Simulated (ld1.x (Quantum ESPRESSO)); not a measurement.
## Cr (Z = 24): ultrasoft pseudisation with LDA (PZ), scalar-relativistic reference atom.

Input for ld1.x (Quantum ESPRESSO) 7.5:

```
&input
   title='Cr', zed=24., rel=1, dft='PZ', iswitch=3,
   config='[Ar] 3d5 4s1 4p0',
   nld=3, rlderiv=2.40, eminld=-7.0, emaxld=5.0, deld=0.02
 /
 &inputp
   pseudotype=3, tm=.true., lloc=-1, rcloc=1.45,
   nlcc=.true., rcore=0.25,
   which_augfun='PSQ', rmatch_augfun_nc=.true.,
   file_pseudopw='Cr.UPF', file_wfcaegen='ae.wfc', file_wfcncgen='nc.wfc', file_beta='beta', file_chi='chi', file_wfcusgen='us.wfc'
 /
6
3S  1  0   2.00   0.00  1.50  1.95  0.0
4S  2  0   1.00   0.00  1.50  1.95  0.0
3P  2  1   6.00   0.00  0.30  0.35  0.0
4P  3  1   0.00   0.00  0.30  0.35  0.0
3D  3  2   5.00   0.00  1.90  2.20  0.0
3D  3  2   0.00   2.85  1.90  2.20  0.0
 &test
   configts(1)='3s2 3p6 3d5 4s1 4p0'
 /
```

Command:

```bash
ld1.x < Cr.in > Cr.out
```

Resulting log (shortened: banner, matrices, multipoles, cross overlaps and the repeated all-electron block are left out):

```
[... start of the log left out ...]
       r < 0.25 : rho core = a sin(br)/r    a= 135.81  b=   8.85

      Integrated core pseudo-charge :   7.69
      Wfc-us  3S rcutus= 1.958  Estimated cut-off energy=    14.96 Ry
      Wfc-us  4S rcutus= 1.958  Estimated cut-off energy=    30.85 Ry
      Wfc-us  3P rcutus= 0.349  Estimated cut-off energy=  1092.17 Ry
      Wfc-us  4P rcutus= 0.349  Estimated cut-off energy=  1130.07 Ry
      Wfc-us  3D rcutus= 2.219  Estimated cut-off energy=    23.56 Ry
      Wfc-us  3D rcutus= 2.219  Estimated cut-off energy=    22.54 Ry

     Q pseudized with Bessel functions
     Expected ecutrho=    3697.0859 due to l1=  1   l2=  2

       Warning: n=2, l=1 expected 0 nodes, found 1
       Setting wfc to zero for this iteration
       (This warning will only be printed once per wavefunction)

       Zero norm: self consistency problem; state:  2 (l=  1, j=0.0)

     ------------------- End of pseudopotential generation -------------------

     Computing logarithmic derivative in   2.40660

       Warning: n=1, l=0 expected 0 nodes, found 1
       Setting wfc to zero for this iteration
       (This warning will only be printed once per wavefunction)

       Zero norm: self consistency problem; state:  1 (l=  0, j=0.0)
       Zero norm: self consistency problem; state:  2 (l=  1, j=0.0)

 %%%%%%%%%%%%%%%%%%%%%%%%%%%%%%%%%%%%%%%%%%%%%%%%%%%%%%%%%%%%%%%%%%%%%%%%%%%%%%
     Error in routine chargeps (1):
     negative rho
 %%%%%%%%%%%%%%%%%%%%%%%%%%%%%%%%%%%%%%%%%%%%%%%%%%%%%%%%%%%%%%%%%%%%%%%%%%%%%%

     stopping ...
```

The run stopped because the pseudo-density turned negative during the self-consistent test, most likely because a state had been found with a wrong node count and its wave set to zero before.

The run took about 0.59 s on one core of a shared server CPU.
